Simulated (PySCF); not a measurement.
Choosing a molecule for a target property.

All species are isolated and taken at one optimised geometry, non-relativistic unless stated; the electronic structure was computed with PySCF and density fitting.

The conformers computed, where there is a choice (atom-mapped SMILES and torsion angles):
- `[CH3:1][O:2][SiH2:3][SiH2:4][c:5]1[cH:6][cH:7][cH:8][s:9]1`: C1–O2–Si3–Si4 -179°, O2–Si3–Si4–C5 179°, Si3–Si4–C5–C6 -105°
- `[CH3:1][C@@H:2]([C:3]#[C:4][C:5]([NH2:6])=[S:7])[CH:8]=[O:9]`: C1–C2–C8–O9 137°, H–N6–C5–C4 -1°, H–N6–C5–C4 -179°
- `[CH:1]#[C:2][C:3](=[O:4])[N:5]([CH3:6])[CH2:7][CH2:8][CH3:9]`: C2–C3–N5–C6 178°, C3–N5–C7–C8 87°, N5–C7–C8–C9 180°
- `[CH3:1][S@@:2](=[O:3])[c:4]1[cH:5][cH:6][cH:7][cH:8][n:9]1`: C1–S2–C4–C5 -116°
- `[CH3:1][CH:2]([CH3:3])[PH:4][CH2:5][P:6]([CH3:7])[CH3:8]`: C1–C2–P4–C5 163°, C2–P4–C5–P6 -149°, P4–C5–P6–C7 -71°
- `[CH3:1][CH2:2][CH2:3][N:4]([CH3:5])[SiH2:6][PH2:7]`: C1–C2–C3–N4 -179°, C2–C3–N4–C5 -78°, C3–N4–Si6–P7 176°, H–P7–Si6–N4 -165°, H–P7–Si6–N4 -72°
- `[CH3:1][CH:2]([CH3:3])[P:4]([CH3:5])[CH2:6][CH2:7][PH2:8]`: C1–C2–P4–C5 -90°, C2–P4–C6–C7 -74°, P4–C6–C7–P8 -20°, H–P8–C7–C6 -72°, H–P8–C7–C6 -165°
- `[CH3:1][CH:2]([CH3:3])[N+:4](=[O:5])[O-:6]`: C1–C2–N4–O5 -119°
- `[SH:1][Si:2]([Cl:3])([Cl:4])[Cl:5]`: H–S1–Si2–Cl3 59°

(1) Wanted: dipole moment above 3 D (PBE0/pcSseg-1) and HOMO–LUMO gap above 6.2 eV (PBE0/pcSseg-1), at GFN2-xTB geometries. Which candidate meets both?
A. `C1c2c(CC=CC=1)cccc2`
B. `CC(C)PCP(C)C`
C. `C[C@@H](C#CC(N)=S)C=O`
D. `C[S@@](=O)C1=CC=CC=N1`
E. `CO[SiH2][SiH2]c1cccs1`
F. `C#CC(=O)N(C)CCC`

(2) Wanted: HOMO energy above -6 eV (PBE0/pcSseg-1) and smallest rotational constant above 0.5 GHz (GFN2-xTB), at GFN2-xTB geometries. Which candidate meets both?
A. `CC(C)PCP(C)C`
B. `CCCN([SiH2]P)C`
C. `S[Si](Cl)(Cl)Cl`
D. `CO[SiH2][SiH2]c1cccs1`
E. `CC(C)[N+](=O)[O-]`
F. `CC(C)P(C)CCP`

Results:

(1) F. Computed values:
```csv
species,dipole moment,HOMO–LUMO gap
C1c2c(CC=CC=1)cccc2,0.24 D,5.28 eV
CO[SiH2][SiH2]c1cccs1,1.21 D,6.15 eV
CC(C)PCP(C)C,1.58 D,7.21 eV
C[C@@H](C#CC(N)=S)C=O,1.97 D,4.19 eV
C[S@@](=O)C1=CC=CC=N1,3.63 D,5.44 eV
C#CC(=O)N(C)CCC,4.20 D,6.29 eV
```

(2) F. Computed values:
| species | HOMO energy | smallest rotational constant |
| --- | --- | --- |
| CC(C)[N+](=O)[O-] | -8.50 eV | 2.776 GHz |
| S[Si](Cl)(Cl)Cl | -8.16 eV | 1.281 GHz |
| CO[SiH2][SiH2]c1cccs1 | -6.82 eV | 0.403 GHz |
| CC(C)PCP(C)C | -6.58 eV | 0.569 GHz |
| CCCN([SiH2]P)C | -6.32 eV | 0.668 GHz |
| CC(C)P(C)CCP | -5.81 eV | 0.868 GHz |

Cost: 10 timed runs behind this (PBE0/pcSseg-1 NMR shielding; inputs of 6 to 24 atoms) took 11 s to 2.1 min of wall time each (median 48 s), on one thread of various Arm Neoverse and Intel Xeon processors (where recorded). Some hosts were shared with other jobs, which can slow a run.
